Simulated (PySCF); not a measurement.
**Finite-field polarisability of Ne²⁺ (neon, charge +2)**

[He] 2s2 2p4, high-spin 3P determinant. All numbers are calculated (PySCF 2.14, the non-relativistic Hamiltonian (point nucleus), in def2-QZVPPD (8s5p4d2f1g, 66 functions)). Frozen: 1s2. Energy changes in a uniform field (μhartree):

```csv
axis,F (au),HF,MP2,CCSD,CCSD(T)
x,0.015,-101.184,-101.418,-101.297,-101.375
x,0.03,-404.746,-405.686,-405.203,-405.514
y,0.017,-97.870,-100.215,-100.571,-100.748
y,0.034,-391.548,-400.936,-402.356,-403.065
```

By symmetry the remaining axis equals x.

Problem. Derive α along x at CCSD(T) from the two fields.

Solution. With ΔE = −αF²/2 − γF⁴/24, α = −(16 ΔE(F) − ΔE(2F))/(6F²) = 0.9011 bohr³.

Problem. And the mean polarisability at each level?

Solution. The components xx, yy, zz at CCSD(T) are 0.9011, 0.6972, 0.9011, the third axis being equal by symmetry to one of the two computed. Means: HF 0.8254, MP2 0.8322, CCSD 0.8323, CCSD(T) 0.8331 bohr³.
